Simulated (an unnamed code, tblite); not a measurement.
Cost and result up the ladder for GaMe2Ph (C8H11Ga) (20 atoms). The state is a singlet with charge 0. Geometry: PBE-D4/def2-SVP.

```xyz
20

Ga   -0.881    0.428    1.229
C    -2.353   -0.775    1.795
H    -2.030   -1.836    1.787
H    -3.199   -0.688    1.080
H    -2.738   -0.528    2.805
C    -0.464    2.145    2.132
H    -0.274    2.950    1.393
H     0.465    2.032    2.732
H    -1.271    2.472    2.816
C     0.226   -0.110   -0.317
C     1.338    0.665   -0.726
C     2.130    0.283   -1.821
C     1.819   -0.885   -2.536
C     0.719   -1.670   -2.151
C    -0.064   -1.284   -1.051
H     1.592    1.589   -0.179
H     2.992    0.899   -2.122
H     2.437   -1.186   -3.397
H     0.475   -2.587   -2.711
H    -0.920   -1.915   -0.757
```

The unnamed code on 2 threads of AMD EPYC 7R13 on a shared host and a share (18 GiB) of an NVIDIA H100 80GB HBM3; xTB runs through tblite. Times are rough, summed over both states, and most runs start from the orbitals of an earlier one. PBE0-D4/def2-TZVP serves as the yardstick here, not as an exact answer. The other state is a triplet.

The xTB rows come from tblite. HOMO above LUMO, or a gap near zero within one spin, warns that the state may not be the lowest or that an electron is smeared out.

xTB has no spin-polarisation term.

| level | functions | vertical triplet (eV) | difference from PBE0-D4/def2-TZVP (eV) | remarks |
| --- | --- | --- | --- | --- |
| GFN2-xTB | 52 | 3.96 | 0.03 | – |
| PBE-D4/def2-TZVP | 362 | 3.94 | 0.01 | gap within one spin near zero (triplet) |
| GFN1-xTB | 63 | 3.97 | 0.04 | – |
| r2SCAN-D4/def2-TZVP (with forces) | 362 | 3.79 | -0.14 | – |
| PBE0-D4/def2-TZVP (with forces) | 362 | 3.93 | 0.00 | – |

(1) Estimate how long each takes.

Results:

(1) r2SCAN-D4/def2-TZVP (with forces) 11 s; PBE-D4/def2-TZVP 14 s; PBE0-D4/def2-TZVP (with forces) 17 s. On shared hardware such times vary by a factor of up to 3.
